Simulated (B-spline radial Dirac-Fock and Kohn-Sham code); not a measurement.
# Fr²⁺: input and output of one calculation

ΔSCF core binding energies without Breit or QED terms, calculated with an atomic code on a B-spline grid. Keys: rel is the Hamiltonian (dirac, or spin-free x2c and nr, where L3 and M5 stand for the whole 2p and 3d shells), method is hf or an exchange,correlation pair (spin-unpolarised, also for the hole states), nuc the nuclear model, radius_factor scales its radius, rmax is the box in bohr, h the logarithmic mesh step, order the B-spline order, points the quadrature points per cell, c_factor scales the speed of light, and damp, ndamp, maxit and tol steer the iteration. The run stops when the commutator error falls below 10·tol·max(1, Z/10), or the numerical noise floor, and the energy has settled to about 1e-8 Ha; the virial ratio is −V/T.

Input (task.json):

```json
{"items": [{"Z": 87, "q": 2, "cfg": [[1, 0, 2], [2, 0, 2], [2, 1, 6], [3, 0, 2], [3, 1, 6], [3, 2, 10], [4, 0, 2], [4, 1, 6], [4, 2, 10], [4, 3, 14], [5, 0, 2], [5, 1, 6], [5, 2, 10], [6, 0, 2], [6, 1, 5]], "A": 223, "rrms": 5.6951, "do": "settings", "holes": ["K", "L3", "M5"],
  "settings": [{"rel": "dirac", "method": "hf", "nuc": "fermi", "radius_factor": 1.0, "rmax": 45.0, "h": 0.3, "order": 8, "points": 10, "c_factor": 1.0, "maxit": 60, "damp": 0.5, "ndamp": 3, "tol": 1e-08}]}]}
```

Command: `python xray2_run.py task.json out`

Ground-state iterations:

```
iter   energy (Ha)        error
   1   -24305.01042348  2.76e+00
   2   -24306.92681712  1.27e-01
   3   -24307.01613004  4.66e-02
   4   -24307.02441222  2.05e-02
   5   -24307.02579783  3.62e-03
   6   -24307.02588727  7.03e-04
   7   -24307.02588985  1.20e-04
   8   -24307.02589009  2.60e-05
   9   -24307.02589010  1.37e-06
  10   -24307.02589010  1.83e-07
```

The ground state converged in 10 iterations, with total energy -24307.02589 Ha, virial ratio 1.84039 and highest orbital energy -29.88 eV. ΔSCF binding energies: K (1s) 101753.8 eV, L3 (2p3/2) 15097.1 eV, M5 (3d5/2) 3024.8 eV.
